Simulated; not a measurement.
The numbers below are computed, except where a source is named.
Problem. The uranium ion U9+, configuration [Hg] 6p3. Level of theory: scalar-relativistic Kohn-Sham, BLYP, spin-polarised, spherical densities, finite nucleus; open shells are filled with parallel spins first (spin-orbit coupling, left out, can overturn this in heavy ions); Fermi nuclear charge, rms radius 5.8571 fm (a radial shooting solver on a logarithmic mesh with Libxc functionals). Some entries of the table are withheld. Estimate them.

orbital,occ.,eigenvalue (eV),r(max) (bohr),<r^2> (bohr^2)
1s up,1,-116056.8,0.008131,0.0002620
1s down,1,-116056.7,0.008131,0.0002620
2s up,1,-21807.00,0.04832,0.003913
2s down,1,-21806.90,0.04832,0.003913
2p up,3,-18153.69,0.04127,0.003496
2p down,3,-18153.55,0.04127,0.003496
3s up,1,-5602.255,0.1367,0.02506
3s down,1,-5602.140,0.1367,0.02506
3p up,3,-4587.415,0.1395,0.02685
3p down,3,-4587.287,0.1395,0.02685
3d up,5,-3703.298,0.1140,0.02236
3d down,5,-3703.176,0.1140,0.02236
4s up,1,-1521.981,0.3044,0.1157
4s down,1,-1521.792,0.3044,0.1157
4p up,3,-1190.115,0.3253,0.1350
4p down,3,-1189.919,0.3253,0.1349
4d up,5,-855.0699,0.3283,0.1473
4d down,5,-854.8556,0.3284,0.1472
4f up,7,-500.0876,0.2852,0.1468
4f down,7,-499.8656,0.2852,0.1467
5s up,1,-435.0238,0.6320,0.4929
5s down,1,-434.5492,0.6322,0.4928
5p up,3,-331.4438,0.7011,(1)
5p down,3,-330.9600,0.7013,(2)
5d up,5,-221.3819,0.7894,0.8429
5d down,5,-220.6554,0.7890,0.8354
6s up,1,(3),1.294,2.022
6s down,1,(4),1.286,2.010
6p up,3,-128.8899,1.479,2.641
6p down,0,-125.8325,1.474,2.663

Solution. 
(1) 5p up <r^2> (bohr^2): 0.6221
(2) 5p down <r^2> (bohr^2): 0.6207
(3) 6s up eigenvalue (eV): -159.7682
(4) 6s down eigenvalue (eV): -156.9710

The calculation behind this took 0.33 s on one thread (processor not recorded).
